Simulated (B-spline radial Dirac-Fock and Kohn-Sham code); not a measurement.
Photoabsorption cross section of Bk by shell

System: the free berkelium atom in the configuration 1s2 2s2 2p6 3s2 3p6 3d10 4s2 4p6 4d10 4f14 5s2 5p6 5d10 5f9 6s2 6p6 7s2.

Input file task.json (cfg lists n, l and occupation; rrms is the nuclear radius in fm):

```json
{"items": [{
  "Z": 97,
  "q": 0,
  "cfg": [[1, 0, 2], [2, 0, 2], [2, 1, 6], [3, 0, 2], [3, 1, 6], [3, 2, 10], [4, 0, 2], [4, 1, 6], [4, 2, 10], [4, 3, 14], [5, 0, 2], [5, 1, 6], [5, 2, 10], [5, 3, 9], [6, 0, 2], [6, 1, 6], [7, 0, 2]],
  "A": 247,
  "rrms": 5.8153,
  "do": ["binding", "quiet", "photo", "scan"],
  "hv": [21.22, 40.81, 60, 80, 100, 150, 200, 300, 400, 600, 800, 1000, 1253.6, 1486.9, 2000, 2984.4, 4000, 5414.7, 6000, 8047.8, 9251.7, 12000, 15000, 17479.3, 22162.9, 30000, 40000, 59318.2, 80000, 100000, 150000, 200000]
}]}
```

Run with: `python xray_run.py task.json out`

Method: independent-particle photoionisation in a Dirac-Hartree-Slater potential with a Latter tail, all multipoles, thresholds from Dirac-Fock ΔSCF. Computed with a radial finite-basis atomic code.

Computed thresholds (eV): K 131553.4, L1 25270.4, L2 24374.5, L3 19438.4, M1 6557.8, M2 6151.4, M3 4988.9, M4 4359.1, M5 4133.4, N1 1758.9, N2 1572.2, N3 1258.4, N4 963.4, N5 906.8, N6 516.6, N7 501.7, O1 409.0, O2 331.9, O3 254.4, O4 139.2, O5 127.5, O6 7.00, O7 5.46, P1 62.14, P2 37.45, P3 24.91, Q1 5.13.

| photon energy (eV) | total (b) | K (%) | L (%) | M (%) | N (%) | O (%) | P (%) | Q (%) | tabulated (b) |
| --- | --- | --- | --- | --- | --- | --- | --- | --- | --- |
| 21.22 | 4.807e+06 | – | – | – | – | 92.8 | – | 7.2 | – |
| 40.81 | 2.488e+07 | – | – | – | – | 52.2 | 47.6 | 0.2 | – |
| 60 | 2.055e+07 | – | – | – | – | 83.9 | 16.0 | 0.1 | – |
| 80 | 1.771e+07 | – | – | – | – | 91.2 | 8.7 | 0.1 | – |
| 100 | 1.219e+07 | – | – | – | – | 93.2 | 6.7 | 0.1 | – |
| 150 | 6.281e+06 | – | – | – | – | 95.0 | 4.9 | 0.1 | – |
| 200 | 1.553e+06 | – | – | – | – | 88.6 | 11.1 | 0.3 | – |
| 300 | 779600 | – | – | – | – | 88.3 | 11.4 | 0.3 | – |
| 400 | 832800 | – | – | – | – | 92.7 | 7.1 | 0.2 | – |
| 600 | 2.596e+06 | – | – | – | 73.0 | 25.6 | 1.3 | 0.0 | – |
| 800 | 3.825e+06 | – | – | – | 86.3 | 13.1 | 0.6 | 0.0 | – |
| 1000 | 3.198e+06 | – | – | – | 87.6 | 11.8 | 0.5 | 0.0 | 3.236e+06 |
| 1253.6 | 2.152e+06 | – | – | – | 86.9 | 12.5 | 0.6 | 0.0 | – |
| 1486.9 | 1.652e+06 | – | – | – | 87.1 | 12.3 | 0.6 | 0.0 | 1.658e+06 |
| 2000 | 924400 | – | – | – | 86.4 | 12.9 | 0.7 | 0.0 | 924600 |
| 2984.4 | 384200 | – | – | – | 84.6 | 14.5 | 0.9 | 0.0 | 383500 |
| 4000 | 196200 | – | – | – | 83.6 | 15.4 | 1.0 | 0.0 | 195800 |
| 5414.7 | 351400 | – | – | 72.9 | 22.4 | 4.4 | 0.3 | 0.0 | 353600 |
| 6000 | 270900 | – | – | 72.5 | 22.6 | 4.6 | 0.4 | 0.0 | 272800 |
| 8047.8 | 145100 | – | – | 74.8 | 20.5 | 4.4 | 0.4 | 0.0 | 145500 |
| 9251.7 | 102500 | – | – | 74.7 | 20.4 | 4.4 | 0.4 | 0.0 | 102600 |
| 12000 | 53120 | – | – | 74.7 | 20.2 | 4.6 | 0.5 | 0.0 | 53190 |
| 15000 | 30030 | – | – | 74.5 | 20.2 | 4.7 | 0.5 | 0.0 | 30180 |
| 17479.3 | 20300 | – | – | 74.4 | 20.3 | 4.8 | 0.6 | 0.0 | 20330 |
| 22162.9 | 25310 | – | 56.6 | 32.3 | 8.8 | 2.1 | 0.3 | 0.0 | 25390 |
| 30000 | 18980 | – | 73.8 | 19.4 | 5.3 | 1.3 | 0.2 | 0.0 | 19200 |
| 40000 | 9087 | – | 74.3 | 19.0 | 5.2 | 1.3 | 0.2 | 0.0 | 9188 |
| 59318.2 | 3242 | – | 74.7 | 18.7 | 5.1 | 1.3 | 0.2 | 0.0 | 3277 |
| 80000 | 1465 | – | 74.9 | 18.5 | 5.1 | 1.3 | 0.2 | 0.0 | 1482 |
| 100000 | 807.3 | – | 74.9 | 18.5 | 5.1 | 1.3 | 0.2 | 0.0 | 816.3 |
| 150000 | 1108 | 75.4 | 18.5 | 4.5 | 1.2 | 0.3 | 0.1 | 0.0 | 1132 |
| 200000 | 536.1 | 76.2 | 17.8 | 4.4 | 1.2 | 0.3 | 0.1 | 0.0 | 547.2 |

Tabulated values: Elam, Ravel and Sieber (2002) photoabsorption table (xraylib 4.2).

Q: With what power of the photon energy does the total fall between 150000 and 200000 eV?

A: As E^-2.52. The non-relativistic Born limit for an s electron far above threshold is E^-3.5; near threshold and at relativistic energies the fall is slower.
